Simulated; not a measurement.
Neutral livermorium, configuration [Rn] 5f14 6d10 7s2 7p2 6f2 (a chosen configuration; the ground configuration is not known). Method: scalar-relativistic Kohn-Sham, SCAN, spin-unpolarised, spherical densities, finite nucleus; meta-GGA in the generalised Kohn-Sham scheme; Fermi nuclear charge, rms radius 6.12 fm (estimated from 0.836 A^(1/3) + 0.57 fm); computed with a radial shooting solver on a logarithmic mesh with Libxc functionals.

Normalised radial functions P(r) = r R(r), r in bohr:

```
   r/bohr * 6d (the largest magnitude, 0.992, reaches the edge; | marks zero)
 0.001829                             *
 0.002621                             *
 0.003757                             *
 0.005342                             *
 0.007656                             *
  0.01097                             *
  0.01573                             |*
  0.02255                             | *
  0.03232                             |   *
  0.04632                             |     *
  0.06639                             |      *
  0.09516                             |   *
   0.1364                        *    |
   0.1955                   *         |
   0.2802                            *|
   0.3984                             |            *
   0.5711                             |       *
   0.8186               *             |
    1.173  *                          |
    1.682         *                   |
     2.41                    *        |
    3.455                           * |
    4.952                             *
    7.098                             *
    10.17                             *
    14.58                             *
     20.9                             *
    29.96                             *
```

6d: eigenvalue -37.217 eV, 3 radial nodes at r = 0.113, 0.285, 0.656 bohr, <r> = 1.40 bohr, 90 % of the charge inside 2.04 bohr.

Timing: the calculation behind this took 0.21 s on one thread (processor not recorded).
